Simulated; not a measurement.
Reactions of `B[SiH](F)F`.

Program: an electronic-structure code. Geometries: PBE0-D4/def2-TZVP. ΔE: electronic, gas phase. CCSD(T)/CBS adds triple-zeta CCSD(T) − MP2 to the extrapolated MP2 energy (def2 sets, frozen cores). This one scheme is used for every species. Double bonds are as drawn, so ΔE can hold a change between cis and trans. Functionals use def2-TZVPP. def2 core potentials past Kr. For Ge, Ta outer-core shells are correlated without core-valence functions, which leaves a few kJ/mol of doubt a bond. Scalar relativity is left out up to krypton. One conformer a species, not always the lowest.

```csv
reaction,CCSD(T)/CBS(def2) (eV)
`B[SiH](F)F` + `C=C[SiH2]N[SiH3]` → `BN[SiH2]C=C` + `F[SiH](F)[SiH3]`,-1.09
`B[SiH](F)F` + `C[O][Ta]([OH])([OH])([F])[F]` → `CB[SiH](F)F` + `[OH][Ta]([OH])([OH])([F])[F]`,-0.94
`B[SiH](F)F` + `O/C([SiH3])=C(\O)S` → `B/C(O)=C(/O)[SiH3]` + `F[SiH](F)S`,?
`B[SiH](F)F` + `O[SiH](O)S[SiH2]Cl` → `B[SiH](O)F` + `O[SiH](F)S[SiH2]Cl`,0.00
`B[SiH](F)F` + `N=C=N` → `BN=C=N` + `F[SiH2]F`,?
`B[SiH](F)F` + `N[Si]1(O)C[SiH2]1` → `B[SiH](N)F` + `O[Si]1(F)C[SiH2]1`,-0.01
`B[SiH](F)F` + `O[Si](F)(F)[SiH3]` → `B[Si](F)(F)[SiH3]` + `O[SiH](F)F`,-0.02
`B[SiH](F)F` + `CC#C[S][GeH3]` → `F[SiH](F)[S][GeH3]` + `BC#CC`,-2.09
```

**Question.** Fill in the missing values. (Best estimate.)

**Answer.** Computed: `B[SiH](F)F` + `O/C([SiH3])=C(\O)S` → `B/C(O)=C(/O)[SiH3]` + `F[SiH](F)S`: -1.84 eV; `B[SiH](F)F` + `N=C=N` → `BN=C=N` + `F[SiH2]F`: -1.52 eV.

Largest T1 diagnostic: 0.018, for `[OH][Ta]([OH])([OH])([F])[F]`.

Wall times of runs on species here (5 to 14 atoms): PBE0-D4/def2-TZVPP single point (25 runs), 0.6 to 15 s each on 2 to 4 threads, plus one NVIDIA H100 GPU for 3 of the runs; PBE0-D4/def2-TZVP vibrational analysis (15 runs), 4.1 s to 5 min each on 2 to 4 threads, plus one NVIDIA H100 GPU for 2 of the runs. They ran on various AMD EPYC, Arm Neoverse and Intel Xeon processors (where recorded). Some hosts and some GPUs were shared, so the times are rough. The program was a development build.
